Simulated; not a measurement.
Species: Es III. Configuration: [Rn] 5f9 6d2 (not the ground configuration). Method: scalar-relativistic Kohn-Sham, r2SCAN, spin-unpolarised, spherical densities, finite nucleus; meta-GGA in the generalised Kohn-Sham scheme; Fermi nuclear charge, rms radius 5.85 fm (estimated from 0.836 A^(1/3) + 0.57 fm); computed with a radial shooting solver on a logarithmic mesh with Libxc functionals.

Normalised radial functions P(r) = r R(r), r in bohr:

r	5d	6s	6p
0.00174	0.0002	0.1173	0.0073
0.002745	0.0006	0.1395	0.0146
0.004365	0.0019	0.1496	0.0293
0.006887	0.0062	0.1289	0.0558
0.01095	0.0197	0.0530	0.0997
0.01728	0.0580	-0.0805	0.1539
0.02749	0.1557	-0.2082	0.1811
0.04371	0.3446	-0.1518	0.0938
0.06897	0.5366	0.1590	-0.1338
0.1097	0.3737	0.2741	-0.2332
0.1731	-0.3800	-0.2454	0.1329
0.2752	-0.7178	-0.2568	0.2951
0.4343	0.4476	0.5727	-0.3599
0.6907	1.3566	-0.0679	-0.2411
1.098	0.7177	-1.0739	0.7758
1.733	0.1230	-0.6342	0.8274
2.756	0.0051	-0.1003	0.2671
4.349	0.0000	-0.0033	0.0257
6.917	0.0000	0.0000	0.0004

5d: eigenvalue -159.70 eV, 2 radial nodes at r = 0.141, 0.379 bohr, <r> = 0.754 bohr, 90 % of the charge inside 1.09 bohr. 6s: eigenvalue -81.519 eV, 5 radial nodes at r = 0.0134, 0.0561, 0.145, 0.316, 0.675 bohr, <r> = 1.26 bohr, 90 % of the charge inside 1.79 bohr. 6p: eigenvalue -45.773 eV, 4 radial nodes at r = 0.0539, 0.153, 0.347, 0.771 bohr, <r> = 1.56 bohr, 90 % of the charge inside 2.25 bohr.

The calculation behind this took 0.13 s (wall time) on one thread (processor not recorded).
